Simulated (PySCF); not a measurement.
## Telling isomers of C₆H₅F₂NO apart by NMR

Computed data (PySCF 2.14.0 with density-fitted response routines): coordinates at the GFN2-xTB level, NMR shieldings at PBE0/pcSseg-1/GIAO. Averaged over atoms made equivalent by symmetry, fast rotation or ring inversion, gas phase, one conformer, non-relativistic Hamiltonian.

Shifts are taken against calculated references (same method and geometry level): 1H (σref 31.72) and 13C (σref 186.93) against TMS. Splittings of carbon signals by F and P are missing where no couplings were computed. Where no couplings were computed, multiplicities follow the n + 1 count of equivalent neighbours, and m marks all less simple cases (inequivalent or close neighbours, rings, F or P nearby). Shifts are as computed. Against solution values, carbons near 30 ppm lie about +3 ppm off and those near 130 ppm about +5 ppm (rms about the fit 2.1 ppm; single classes can miss by 10 ppm). Of 1328 compounds with measured shifts, 309 miss one by over three times the rms of a fit or turn the order of signals round; such compounds aren't used in these exercises. Signals without a measured value on file couldn't be tested in this way; 1H shifts scatter by 0.2 ppm about their fit, and single ones miss by 0.5 ppm. OH and NH positions are gas-phase values without hydrogen bonding to other molecules.

(1) Tabulate the signals of `[H]/N=C\c1ccc(C(F)F)o1`, `FC(F)Oc1ccccn1` and their relative energies.

(2) What is the quickest way to tell [H]/N=C\c1ccc(C(F)F)o1 from FC(F)Oc1ccccn1?

Answers

(1) 
```tsv
SMILES	carbon types	δC	δH	E rel. (kcal/mol)
[H]/N=C\c1ccc(C(F)F)o1	2×C 4×CH	159.0, 158.7, 155.5, 121.8, 120.1, 115.6	11.43 (br s, 1H), 8.34 (s, 1H), 7.25 (m, 1H), 6.97 (m, 1H), 6.88 (m, 1H)	29.6
FC(F)Oc1ccccn1	1×C 5×CH	167.4, 153.5, 146.5, 124.1, 119.4, 116.6	8.77 (m, 1H), 8.51 (d, 1H), 8.07 (m, 1H), 7.21 (m, 1H), 7.11 (d, 1H)	0.0
```

Energies are electronic energies at PBE0/pcSseg-1 on these geometries, without zero-point or thermal terms, each for the one conformer computed, which needn't be the lowest.

(2) Both give the same number of carbon signals, but DEPT or the intensities differ. The first has a substituted aromatic carbon next to the ring oxygen (C) at 155.5 ppm, the second an aromatic CH at 146.5 ppm. Their most deshielded carbons lie at 159.0 and 167.4 ppm. In the proton spectra the most deshielded non-exchanging signals are 8.34 (s, 1H) and 8.77 (m, 1H).

Of two timed runs behind this (PBE0/pcSseg-1 NMR shielding; inputs of 15 atoms), the shorter needed 23 s of wall time and the longer 28 s, on one thread of Arm Neoverse V2 (where recorded). Some hosts were shared with other jobs, which can slow a run.
